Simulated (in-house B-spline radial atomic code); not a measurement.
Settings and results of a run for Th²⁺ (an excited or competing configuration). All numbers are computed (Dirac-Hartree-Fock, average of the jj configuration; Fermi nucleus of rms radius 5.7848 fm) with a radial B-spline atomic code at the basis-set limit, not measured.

In the input, a minus or plus after the letter marks the j = l - 1/2 or j = l + 1/2 subshell.

Command:
```bash
python run_scf.py task.json out
```
Settings (nuclear radius in fm, mass in u):
```
Z                90
configuration    1s2 2s2 2p6 3s2 3p6 3d10 4s2 4p6 4d10 4f14 5s2 5p6 5d10 5f-1 6s2 6p6 6d-1
hamiltonian      dirac
method           hf
spin_polarised   False
nucleus          fermi
rms_radius       5.7848
atomic_mass      232.03805
speed_of_light   137.035999084
```

Output (hartree, bohr):
```
 radial grid: 80 intervals, B-splines of order 8, outer radius 60 bohr

 iter        energy (Eh)    residual
    1      -26505.597159    1.56e+00
    2      -26509.393377    1.27e-01
    3      -26509.815963    4.06e-02
    4      -26509.869742    1.71e-02
    5      -26509.876599    4.69e-03
    6      -26509.877550    1.08e-03
    7      -26509.877576    3.41e-04
    8      -26509.877580    3.83e-05
    9      -26509.877580    4.77e-06
   10      -26509.877580    4.73e-07

 total energy                    -26509.87758
 kinetic                           32040.1763
 electron-nucleus                 -68000.4943
 electron-electron                  9450.4405

 first-order corrections (not in the total)
   Gaunt                            38.7816
   retardation                      -4.0966
   frequency dependence             -0.9002
   self-energy                      30.8262
   Uehling                          -7.4322
   Wichmann-Kroll                    0.3858
   recoil                            0.0360

 orbital      occ     eigenvalue          <r>       <r^2>       <1/r>       <r^4>     <1/r^3>       r_max    small
 1s1/2      2.000     -4058.7255    0.0141041 0.000278625     117.798 2.20478e-07           -    0.008454  1.21e-01
 2s1/2      2.000      -758.8375    0.0584463  0.00411729     29.6548 3.02401e-05           -     0.05018  2.84e-02
 2p1/2      2.000      -730.1878    0.0475267  0.00285726     29.5686 1.74948e-05           -     0.03607  2.85e-02
 2p3/2      4.000      -603.8738    0.0574418  0.00402199     22.2038 3.18406e-05     32550.3     0.04471  2.43e-02
 3s1/2      2.000      -193.3826     0.151927   0.0265759     10.8264    0.001074           -      0.1414  9.73e-03
 3p1/2      2.000      -180.4121     0.143062   0.0239824     10.7223 0.000918873           -      0.1312  9.67e-03
 3p3/2      4.000      -151.1675      0.16087   0.0301031     8.78745  0.00142346     8024.92      0.1483  8.46e-03
 3d3/2      4.000      -130.5879     0.139142   0.0227285     8.66989  0.00091289     1416.84      0.1145  8.32e-03
 3d5/2      6.000      -124.6301     0.144439   0.0243649     8.26973   0.0010354     1106.27      0.1191  8.01e-03
 4s1/2      2.000       -50.4653     0.331338    0.123999     4.62045   0.0220365           -      0.3154  3.47e-03
 4p1/2      2.000       -44.6231     0.330378    0.124265     4.50946    0.022652           -      0.3119  3.37e-03
 4p3/2      4.000       -36.9891     0.364911     0.15129     3.86685   0.0334495     2095.36      0.3447  2.94e-03
 4d3/2      4.000       -27.6003     0.363188    0.152035     3.67781   0.0357547      345.94      0.3335  2.72e-03
 4d5/2      6.000       -26.1746       0.3739    0.160891      3.5381   0.0399252     263.457      0.3433  2.61e-03
 4f5/2      6.000       -13.8144     0.366911    0.157965     3.24873   0.0449549     63.2552      0.2949  2.25e-03
 4f7/2      8.000       -13.4492      0.37235    0.162526     3.19584   0.0474624     59.4026      0.2994  2.20e-03
 5s1/2      2.000       -11.8396     0.702832    0.551585     2.00348    0.427139           -      0.6633  1.05e-03
 5p1/2      2.000        -9.5345     0.734183    0.604723     1.89365    0.523878           -      0.6847  9.61e-04
 5p3/2      4.000        -7.7834      0.80902    0.733904     1.66474    0.772359      458.06       0.753  8.21e-04
 5d3/2      4.000        -4.2972     0.918277     0.95821     1.43797     1.40511     61.1666      0.8217  6.37e-04
 5d5/2      6.000        -4.0028     0.945401     1.01488     1.38797     1.57228     45.9175      0.8456  6.04e-04
 5f5/2      1.000        -0.6873      1.61734     3.23032    0.824586     22.6842      4.1324       1.164  2.32e-04
 6s1/2      2.000        -2.3968      1.58218     2.79605    0.831937      11.258           -       1.442  2.42e-04
 6p1/2      2.000        -1.6854      1.75781     3.46814    0.742633     17.7555           -       1.573  1.97e-04
 6p3/2      4.000        -1.3542      1.96348     4.32245    0.651839     27.5198     71.0775       1.751  1.58e-04
 6d3/2      1.000        -0.6309      2.86016     9.33181     0.44116     138.499      5.2192       2.399  7.26e-05
```

Cost of the run: 1.8 s on 1 thread of Arm Neoverse V1, on a shared host.

For the Dirac Hamiltonian the kinetic term is c α·p + (β - 1)c².
